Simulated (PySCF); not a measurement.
# The 6-electron isoelectronic series, non-relativistic

Calculated with PySCF 2.14 from differences of total energies of unrestricted determinants, without spin-orbit coupling. Each ion has its own even-tempered basis scaled to its charge (18s11p6d5f5g for the first); frozen: nothing. Ionisation energies in eV, correlation energies of the ion in mhartree.

```tsv
ion	configuration	UHF	LDA	PBE	PBE0	r2SCAN	MP2 (all electrons)	E_corr MP2	NIST (with spin-orbit, Breit and QED)
Si⁸⁺	[He] 2s2 2p2 (3P)	351.21	351.53	351.62	351.75	352.46	351.54	-169.4	351.28 ± 0.06 (s)
Ti¹⁶⁺	[He] 2s2 2p2 (3P)	1128.5	1127.9	1128.5	1128.8	1130.0	1128.5	-191.1	1130.2 ± 0.5 (s)
Zn²⁴⁺	[He] 2s2 2p2 (3P)	2341.4	2339.7	2341.0	2341.4	2343.2	2341.0	-207.9	2358 ± 1.6 (s)
Kr³⁰⁺	[He] 2s2 2p2 (3P)	3536.9	3534.4	3536.1	3536.6	3538.8	3536.2	-219.7	3584 ± 4 (s)
Ru³⁸⁺	[He] 2s2 2p2 (3P)	5511.8	5508.1	5510.6	5511.1	5513.9	5510.7	-234.8	5647 ± 6 (s)
Te⁴⁶⁺	[He] 2s2 2p2 (3P)	7922.1	7917.3	7920.5	7921.1	7924.5	7920.6	-248.6	8240 ± 4 (t)
Nd⁵⁴⁺	[He] 2s2 2p2 (3P)	10767.9	10761.8	10765.7	10766.5	10770.4	10765.9	-262.6	11384 ± 5 (t)
Er⁶²⁺	[He] 2s2 2p2 (3P)	14049.0	14041.7	14046.4	14047.3	14051.7	14046.6	-276.8	15146 ± 15 (t)
Os⁷⁰⁺	[He] 2s2 2p2 (3P)	17765.5	17757.0	17762.4	17763.5	17768.4	17762.7	-290.5	19600 ± 60 (t)
Pb⁷⁶⁺	[He] 2s2 2p2 (3P)	20838.6	20829.2	20835.2	20836.3	20841.6	20835.5	-300.8	23460 ± 110 (t)
Th⁸⁴⁺	[He] 2s2 2p2 (3P)	25317.0	25306.3	25313.1	25314.4	25320.3	25313.5	-314.4	29410 ± 200 (t)
Cm⁹⁰⁺	[He] 2s2 2p2 (3P)	28961.6	28949.9	28957.3	28958.7	28965.0	28957.7	-324.6	34600 ± 300 (t)
Rf⁹⁸⁺	[He] 2s2 2p2 (3P)	34201.9	34189.0	34197.2	34198.7	34205.5	34197.6	-338.1	42700 ± 500 (t)
```

Each ion has its own basis, which adds noise of up to about 0.1 % along the series.

NIST values marked (s) are semi-empirical, (t) theoretical. Open shells are high-spin determinants of the terms that Hund's rules give.

All relativistic terms are absent from the calculated values; where these lie close to NIST, scalar and spin-orbit shifts of opposite sign can cancel.
